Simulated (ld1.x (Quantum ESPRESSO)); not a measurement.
Cu: ultrasoft pseudisation with PBE, scalar-relativistic reference atom.

```json
{"Element": "copper", "Generator": "ld1.x (Quantum ESPRESSO) 7.5", "Type": "ultrasoft", "Functional": "PBE", "Relativity": "scalar-relativistic", "Frozen core": "[Ne]", "Valence charge": "19", "Reference configuration": "3s2 3p6 3d8 4s0 4p0 (charge +3)", "Partial waves": "3s (bound): rcut 1.10, rcutus 1.36 bohr; 4s (bound, empty): rcut 1.10, rcutus 1.36 bohr; 3p (bound): rcut 1.00, rcutus 1.15 bohr; 4p (bound, empty): rcut 1.00, rcutus 1.15 bohr; 3d (bound): rcut 1.10, rcutus 1.35 bohr; 3d channel at 1 Ry: rcut 1.10, rcutus 1.35 bohr; 4f channel at 0.4 Ry: rcut 0.95, rcutus 1.25 bohr; 4f channel at 2.15 Ry: rcut 0.95, rcutus 1.25 bohr", "Local potential": "all-electron potential smoothed inside 1.05 bohr (lloc = -2)", "Core correction": "a·sin(br)/r model core inside 1.20 bohr", "Augmentation charge": "PSQ, inside the norm-conserving radii"}
```

All-electron outer shells of the reference configuration (PBE, scalar-relativistic, ld1.x):

```tsv
shell	level (eV)	outermost node (bohr)	outermost maximum (bohr)
2p	-964.19	–	0.16
3s	-160.69	0.29	0.61
3p	-117.80	0.26	0.62
3d	-48.91	–	0.59
4s	-34.53	0.86	1.84
4p	-26.06	0.92	2.11
```

**Question.** Is the overlap operator S = 1 + Σ q|β⟩⟨β| positive definite (Bessel basis up to 400 Ry)?

**Answer.** No: its lowest eigenvalue is -4.228, in the s channel, so the generalised eigenproblem breaks down once the basis is large enough.

**Question.** Tests: 3s2 3p6 3d10 4s1 4p0; 3s2 3p6 3d10 4s0 4p0; 3s2 3p6 3d9 4s0 4p0; 3s2 3p6 3d10 4s0.5 4p0; 3s2 3p6 3d9 4s1 4p1; 3s2 3p6 3d9 4s2 4p0; 3s2 3p6 3d9 4s1 4p0. Which has the largest error in its energy relative to the reference configuration, and how large is it?

**Answer.** 3s2 3p6 3d9 4s2 4p0, with -539 meV (all-electron minus pseudo) on -66.53 eV.

The ghost test of this file was not conclusive. Its overlap operator is not positive definite in a basis up to 400 Ry (lowest eigenvalue s -4.23), so the file is unfit for use: the generalised eigenproblem breaks down once the basis is large enough, and its test numbers describe a broken file.

Run time: the calculation behind this needed 3.9 s (wall time) on one thread (processor not recorded).
